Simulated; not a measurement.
Consider the substitution at a C–Si bond: `C[Si](N)([SiH3])Cl` + `N[SiH](O)O` → `CN[SiH](O)O` + `N[SiH]([SiH3])Cl`.

Isolated molecules relaxed with PBE0-D4/def2-TZVP; ΔE leaves out vibrations. CBS: MP2 limit from def2 TZ/QZ plus the TZ coupled-cluster correction, frozen cores. This one scheme is used for every species. DFT in def2-TZVPP. B3LYP here is the variant with VWN-RPA as its local correlation; programs differ in this. One conformer a species, not always the lowest.

| level | ΔE (kJ/mol) | difference from CCSD(T)/CBS |
| --- | --- | --- |
| PBE-D4 | 88.8 | -2.6 |
| r2SCAN-D4 | 93.1 | 1.7 |
| PBE0-D4 | 89.4 | -2.0 |
| B3LYP-D4 | 86.5 | -4.9 |
| ωB97X-V | 86.0 | -5.4 |
| ωB97M-V | 91.4 | 0.0 |
| B2PLYP | 87.5 | -3.9 |
| PBE | 86.8 | -4.6 |
| r2SCAN | 92.6 | 1.2 |
| PBE0 | 87.5 | -3.9 |
| B3LYP | 83.2 | -8.2 |
| HF/def2-TZVPP | 77.4 | -14.0 |
| MP2/def2-TZVPP | 94.9 | 3.5 |
| SCS-MP2/def2-TZVPP | 88.0 | -3.4 |
| CCSD/def2-TZVPP | 87.8 | -3.6 |
| CCSD(T)/def2-TZVPP | 89.5 | -1.9 |
| HF/def2-QZVPP | 77.0 | -14.4 |
| MP2/def2-QZVPP | 95.9 | 4.5 |
| SCS-MP2/def2-QZVPP | 89.0 | -2.4 |
| HF/CBS(def2) | 77.0 | -14.4 |
| MP2/CBS(def2) | 96.8 | 5.4 |
| CCSD/CBS(def2) | 89.7 | -1.7 |
| CCSD(T)/CBS | 91.4 | 0 |

Largest T1 diagnostic among the species: 0.011.

The D4 term adds +3.3 kJ/mol with B3LYP and +1.9 kJ/mol with PBE0; it sums over pairs of atoms, weighted by their polarisabilities, and B3LYP, whose exchange is more repulsive, gets the larger term. In def2-TZVPP, CCSD(T) changes the Hartree–Fock value by +12.1 kJ/mol (the triples alone add +1.7 kJ/mol) and MP2 changes it by +17.5 kJ/mol.

CCSD(T)/CBS has its own doubt, a few kJ/mol and more with outer-core shells, so smaller differences from it don't rank the levels.

Wall-clock times of runs on species here (9 to 13 atoms): PBE-D4/def2-TZVPP single point (4 runs), 1.9 to 4.1 s each on 2 to 4 threads; B97M-V/def2-TZVPP single point (3 runs), 6 to 18 s each on 2 to 4 threads; CCSD(T)/def2-QZVPP single point, 16 s on one NVIDIA H100 GPU, with 2 threads; PBE0-D4/def2-TZVP vibrational analysis (3 runs), 1.7 to 3.4 min each on 2 to 4 threads. They ran on various AMD EPYC, Arm Neoverse and Intel Xeon processors (where recorded). Some hosts and some GPUs were shared, so the times are rough. The program was a development build.
